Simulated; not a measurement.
Po, configuration [Hg] 6p4. Calculated with a radial shooting solver on a logarithmic mesh with Libxc functionals: Dirac Kohn-Sham, PBE, spin-unpolarised, spherical densities, finite nucleus; open shells fill j = l - 1/2 first; Fermi nuclear charge, rms radius 5.5628 fm.

Normalised radial functions P(r) = r R(r) (large component), r in bohr:

```
   r/bohr * 5d5/2 (the largest magnitude, 1.04, reaches the edge; | marks zero)
0.0008151                             *
 0.001105                             *
 0.001509                             *
 0.002045                             *
 0.002794                             *
 0.003817                             *
 0.005173                             *
 0.007068                             *
 0.009579                             *
  0.01309                             *
  0.01788                             |*
  0.02423                             |*
   0.0331                             | *
  0.04486                             |   *
  0.06129                             |      *
  0.08372                             |        *
   0.1135                             |        *
    0.155                             |   *
   0.2101                        *    |
    0.287                *            |
   0.3921                  *          |
   0.5314                             |  *
    0.726                             |                   *
   0.9839                             |                          *
    1.344                             |                      *
    1.836                             |            *
    2.489                             |    *
      3.4                             |*
    4.608                             *
    6.295                             *
      8.6                             *
```

5d5/2: eigenvalue -31.152 eV, 2 radial nodes at r = 0.179, 0.506 bohr, <r> = 1.19 bohr, 90 % of the charge inside 1.79 bohr.

The calculation behind this needed 0.24 s of wall time on one thread (processor not recorded).
